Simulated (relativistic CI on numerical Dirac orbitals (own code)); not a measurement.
## Calculated levels, Pa²⁺

Method of calculation: Dirac-Coulomb-Breit CI, separate exchange-only KLI orbitals for each configuration, model QED (radiative potential, 1s self-energy scaled to tabulated hydrogen-like ionisation energies), valence Slater integrals scaled by 0.85 (own radial code, finite nucleus).

CI space (outside the closed core [Rn]): 5f³.

The lowest level is 5f³ ⁴I°9/2, with 90 % of that term; Hund's rules for 5f³ give ⁴I° with J = 9/2, in agreement.

```tsv
No.	Configuration	Term	J	E (cm⁻¹)	%	Next component (%)	Landé g	Lifetime (s)
1	5f³	⁴I°	9/2	0.0	90	9 ²H°	0.745	
2	5f³	⁴I°	11/2	2762.0	97	3 ²H°	0.969	1.19e+00
3	5f³	⁴I°	13/2	5449.5	97	2 ²K°	1.103	1.12e+00
4	5f³	⁴I°	15/2	8021.4	92	7 ²K°	1.189	1.91e+00
5	5f³	⁴F°	3/2	8191.7	79	16 ²D°	0.519	
6	5f³	²H°	9/2	8787.6	52	28 ²G°	0.997	5.03e-01
7	5f³	⁴F°	5/2	9925.7	92	7 ²D°	1.035	5.46e+00
8	5f³	⁴S°	3/2	10736.3	77	16 ²P°	1.790	8.79e+00
9	5f³	⁴F°	7/2	10841.0	63	34 ²G°	1.112	6.27e+00
10	5f³	⁴G°	5/2	12415.2	95	4 ²F°	0.589	6.47e+00
11	5f³	⁴F°	9/2	12763.2	66	24 ²H°	1.203	6.82e-01
12	5f³	⁴G°	7/2	13135.4	45	27 ²G°	1.027	1.27e+00
13	5f³	²H°	11/2	13172.3	86	10 ⁴G°	1.104	4.87e-01
14	5f³	²K°	13/2	13845.8	95	3 ²I°	0.941	4.57e-01
15	5f³	⁴G°	7/2	15157.9	50	39 ²G°	0.973	8.16e-01
16	5f³	²D°	3/2	15736.5	38	30 ²P°	1.129	3.59e-01
17	5f³	⁴G°	9/2	15980.8	85	8 ²H°	1.153	6.78e-01
18	5f³	²K°	15/2	16275.7	73	20 ²L°	1.051	3.66e-01
19	5f³	²P°	1/2	16933.8	84	16 ⁴D°	0.558	8.51e-01
20	5f³	²D°	5/2	18013.8	90	6 ⁴F°	1.188	6.42e-01
21	5f³	⁴G°	11/2	18159.5	75	23 ²H°	1.222	1.27e+00
22	5f³	²G°	9/2	18279.3	58	22 ⁴F°	1.141	3.41e-01
23	5f³	⁴D°	3/2	20260.4	64	34 ²D°	1.070	
24	5f³	⁴D°	5/2	20418.0	61	32 ²D°	1.277	
25	5f³	²I°	11/2	20441.8	77	14 ²H°	0.980	
26	5f³	²D°	3/2	21485.3	46	44 ²P°	1.079	
27	5f³	⁴D°	1/2	21765.8	84	16 ²P°	0.105	
28	5f³	²L°	15/2	21913.0	80	19 ²K°	0.967	
29	5f³	²I°	13/2	22417.3	97	3 ²K°	1.072	
30	5f³	²L°	17/2	23317.6	100		1.058	
31	5f³	⁴D°	7/2	23667.3	96	4 ²F°	1.416	
32	5f³	²H°	9/2	23888.8	93	4 ²G°	0.924	
33	5f³	²D°	3/2	25495.0	66	29 ⁴D°	0.946	
34	5f³	²F°	5/2	25961.3	45	31 ⁴D°	1.084	
35	5f³	²H°	11/2	26259.3	75	20 ²I°	1.067	
36	5f³	²D°	5/2	29496.2	49	43 ²F°	1.052	
37	5f³	²F°	7/2	30203.1	92	4 ⁴D°	1.147	
38	5f³	²G°	9/2	34158.8	97	3 ²H°	1.106	
39	5f³	²G°	7/2	35045.0	95	4 ²F°	0.900	
40	5f³	²F°	7/2	47230.3	97	3 ²G°	1.138	
41	5f³	²F°	5/2	48353.2	100		0.857
```

Energies count from the lowest computed level; ° marks odd parity; lifetimes are radiative, by E1, M1, E2, M2 decay to levels of this space only; some are left blank where a channel outside the calculation adds to the decay or the decay crosses a small, uncertain gap.

The mean weight of the leading LS term, summed over parents, in these 41 levels is 78 %, and that of the leading jj configuration (from the same eigenvectors) 67 %, so LS coupling describes them better.

One configuration and one scale for all Slater integrals: terms of lower spin can come out thousands of cm⁻¹ low, and their order can be wrong.

Landé's interval rule says that E(J) − E(J−1) = AJ with one A. For the ground term the intervals give A = 502.2, 413.5, 342.9 cm⁻¹ for J = 11/2, 13/2, 15/2; the multiplet is regular.

LS names give the leading component of a level, which can be under half, so a name can repeat, a term be missing and a line seem to break the LS rules.

Run time: the calculation behind this needed 0.31 s of wall time on one thread (processor not recorded).
